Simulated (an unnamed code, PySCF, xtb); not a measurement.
Pulling on the B1–H2 bond in BFH4O (SMILES BF.O) (multiplicity 1 held, fragments rigid). Energies count from the point at 1.201 Å.
Geometry at that point (charge 0, multiplicity 1):
```json
[
 {"atom": "B", "x (Å)": "-0.6971", "y (Å)": "0.2421", "z (Å)": "0.1535"},
 {"atom": "H", "x (Å)": "-0.9335", "y (Å)": "0.3911", "z (Å)": "1.3210"},
 {"atom": "H", "x (Å)": "-1.5498", "y (Å)": "-0.1785", "z (Å)": "-0.5795"},
 {"atom": "F", "x (Å)": "0.1568", "y (Å)": "1.1684", "z (Å)": "-0.4011"},
 {"atom": "O", "x (Å)": "0.3463", "y (Å)": "-1.1962", "z (Å)": "0.2463"},
 {"atom": "H", "x (Å)": "1.1241", "y (Å)": "-0.9713", "z (Å)": "0.7764"},
 {"atom": "H", "x (Å)": "0.6629", "y (Å)": "-1.3976", "z (Å)": "-0.6458"}
]
```

U- levels take the lowest unrestricted solution at each point, which mixes spins at long bonds. Active spaces are followed from a long bond inwards. Left out are points that failed, MP2 points that dive below the minimum, coupled-cluster points behind a jump of the amplitudes or a sharp parting from full CI or MRCI, small-basis points behind a change of solution, and semi-empirical points at long bonds. Curves can end on different states.

Frozen-core correlation. Rows in 6-31G* carry no dispersion term and start afresh at each structure (6-31G* with six Cartesian d functions).

Run with the unnamed code (Gaussian orbitals); PySCF for 6-31G* rows; xtb for the GFN methods.  The GFN methods have no spin term and hold the electronic entropy of 300 K.

Energies in kcal/mol.

```
R (Å)  GFN2-xTB  R-HF/6-31G*  R-BP86/6-31G*  U-CCSD/cc-pVTZ  FIC-NEVPT4(SD) on CASSCF(2,2)/cc-pVTZ  FIC-MRCISD+Q on CASSCF(2,2)/cc-pVTZ
-----  --------  -----------  -------------  --------------  -------------------------------------  -----------------------------------
0.960      22.1         24.3           26.0            23.3                                   23.4                                 23.3
1.080       3.1          4.6            5.8             4.6                                    4.7                                  4.6
1.201       0.0          0.0            0.0             0.0                                    0.0                                  0.0
1.321       3.8          3.7            2.2             3.2                                    3.1                                  3.1
1.441      10.5         11.9            8.6            10.5                                   10.3                                 10.4
1.621      23.1         27.9           21.6            24.9                                   24.3                                 24.5
1.801      36.9         45.1           35.8            40.2                                   39.3                                 39.6
2.101      59.1         72.7           58.0            64.1                                   62.0                                 62.4
2.401      78.3         97.5           76.8            83.8                                   80.0                                 80.4
2.761      95.9        123.1           94.5            99.7                                   94.9                                 95.3
3.241     110.7        151.0       left out           108.5                                  105.3                                105.7
3.842     119.2        177.4       left out           110.7                                  109.7                                110.0
```

Doubts at one or more of the structures used: a restricted determinant that unrestricted orbitals would lower (R-HF/6-31G*, R-BP86/6-31G*); a spin-contaminated determinant (U-CCSD/cc-pVTZ); T1 above 0.05 (U-CCSD/cc-pVTZ).

The unnamed code is a quantum-chemistry and plane-wave program.
